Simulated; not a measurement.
The gradient vanishes at this geometry of [IF4]+ (point group C4v).

```xyz
5

I      0.0000     0.0000     0.5549
F      1.7039     0.0000    -0.1387
F      0.0000     1.7039    -0.1387
F     -1.7039     0.0000    -0.1387
F      0.0000    -1.7039    -0.1387
```
Charge +1, spin multiplicity 1.

Is this stationary point a minimum or a saddle point for B3LYP (VWN5)-D3(BJ)/def2-TZVP with def2 ECPs, restricted as run? Give the evidence from the Hessian.

First-order saddle, 85i cm⁻¹. Harmonic wavenumbers (cm⁻¹): 85i, 304, 319, 319, 380, 646, 701, 712, 712. The lowest imaginary mode moves mainly F2, F3, F4, F5. Stepping along it and relaxing lowers the energy by 2.99 kcal/mol: the bonds are kept, in a shape that is four-coordinate with largest angles of 165° and 102° (that point against this one: sorted bond angles differing by up to 33°), and the point group is then C2v (minimum). The finite-difference Hessian keeps the D3 coordination weights fixed.
